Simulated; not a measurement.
Species: U IV. Configuration: [Rn] 5f3.

Calculated with a radial shooting solver on a logarithmic mesh with Libxc functionals: scalar-relativistic Kohn-Sham, PBE, spin-unpolarised, spherical densities, point nucleus.

Energy parts (Ry):
| part | energy |
|---|---|
| total | -55955.4130 |
| kinetic | 65900.2239 |
| electron-nucleus | -141585.5870 |
| Hartree | 20672.4568 |
| exchange-correlation | -942.5068 |

Orbitals (lengths in bohr, moments of r in powers of bohr; r(max) is where P^2 peaks; r(90%) holds 90 % of the orbital's charge):
| orbital | occ. | eigenvalue (Ry) | <r^4> | r(max) | r(90%) | <1/r> |
|---|---|---|---|---|---|---|
| 1s | 2 | -8535.671 | 1.951e-07 | 0.008112 | 0.0253 | 123.1 |
| 2s | 2 | -1597.297 | 0.00002674 | 0.04826 | 0.0895 | 28.98 |
| 2p | 6 | -1326.308 | 0.00002441 | 0.04127 | 0.0874 | 24.15 |
| 3s | 2 | -404.5327 | 0.0009437 | 0.1366 | 0.217 | 10.68 |
| 3p | 6 | -329.3496 | 0.001128 | 0.1395 | 0.228 | 9.319 |
| 3d | 10 | -264.3757 | 0.0008713 | 0.1140 | 0.214 | 8.647 |
| 4s | 2 | -104.3343 | 0.01909 | 0.3043 | 0.458 | 4.657 |
| 4p | 6 | -79.78989 | 0.02658 | 0.3254 | 0.498 | 4.092 |
| 4d | 10 | -55.16523 | 0.03345 | 0.3285 | 0.529 | 3.697 |
| 4f | 14 | -29.06416 | 0.03872 | 0.2855 | 0.550 | 3.353 |
| 5s | 2 | -24.46891 | 0.3459 | 0.6329 | 0.941 | 2.097 |
| 5p | 6 | -16.89315 | 0.5727 | 0.7037 | 1.07 | 1.808 |
| 5d | 10 | -8.93859 | 1.188 | 0.7963 | 1.29 | 1.497 |
| 5f | 3 | -1.89016 | 11.74 | 1.058 | 2.26 | 0.9378 |
| 6s | 2 | -5.18004 | 8.145 | 1.348 | 2.08 | 0.8983 |
| 6p | 6 | -3.34495 | 18.43 | 1.606 | 2.55 | 0.7224 |

The highest occupied level is 5f at -25.717 eV. For comparison, the ionisation energy in NIST's Atomic Spectra Database is 37 eV (measured). In exact Kohn-Sham theory the highest level is minus the ionisation energy, but local and semilocal functionals leave it too shallow, through self-interaction and a potential that decays too fast; potentials with the right tail come closer.

Beside tabulated values, note that spin-unpolarised runs miss the spin-polarisation part of the exchange energy of open shells, and scalar-relativistic runs lack spin-orbit coupling.

Timing: the calculation behind this took 0.2 s of wall time on one thread (processor not recorded).
